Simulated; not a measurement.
Reactions of CH$_{7}$GeNSi (`[GeH3][CH]1N[SiH2]1`).

Isolated molecules relaxed with PBE0-D4/def2-TZVP; ΔE leaves out vibrations. CBS: MP2 limit from def2 TZ/QZ plus the TZ coupled-cluster correction, frozen cores. This one scheme is used for every species. Functionals use def2-TZVPP. For As, Ge outer-core shells are correlated without core-valence functions, which leaves a few kJ/mol of doubt a bond. Scalar relativity is left out up to krypton. Each species was taken in one conformer, which may not be the lowest.

```csv
reaction,ωB97M-V (kJ/mol)
`[GeH3][CH]1N[SiH2]1` + H–F → `FC1N[SiH2]1` + GeH₄,46
`[GeH3][CH]1N[SiH2]1` → `[NH2][GeH]1[CH2][SiH2]1`,-55
`[GeH3][CH]1N[SiH2]1` → `[CH2]1[SiH2][NH][GeH2]1`,-207
`[GeH3][CH]1N[SiH2]1` + `NC=O` → `O=C[NH][GeH3]` + `C1N[SiH2]1`,-25
`[GeH3][CH]1N[SiH2]1` + `C1[SiH2][SiH2]1` → `[GeH3][CH]1[SiH2][SiH2]1` + `C1N[SiH2]1`,-17
`[GeH3][CH]1N[SiH2]1` + `O[AsH2]` → `O[AsH][GeH3]` + `C1N[SiH2]1`,-44
`[GeH3][CH]1N[SiH2]1` + `CSS` → `C[S][GeH3]` + `SC1N[SiH2]1`,-45
`[GeH3][CH]1N[SiH2]1` → `[SiH3]/N=[CH]\[GeH3]`,-31
`[GeH3][CH]1N[SiH2]1` → `[GeH3][SiH]1CN1`,-29
`[GeH3][CH]1N[SiH2]1` → `N=[C]([SiH3])[GeH3]`,6
```

Question: Give the CCSD(T)/CBS values in the same order. (An estimate is asked.)

Answer: the program gave: 67, -61, -210, -24, -19, -39, -43, -32, -28, 3 kJ/mol.

Largest T1 diagnostic: 0.016, for `NC=O`.

Wall-clock times of runs on species here (2 to 12 atoms): PBE0-D4/def2-TZVPP single point (19 runs), 0.15 to 5 s each; PBE0-D4/def2-TZVP vibrational analysis (15 runs), 1.2 s to 3 min each. They ran on 2 to 4 threads of various AMD EPYC, Arm Neoverse and Intel Xeon processors (where recorded). Some hosts were shared with other jobs. The program was a development build.
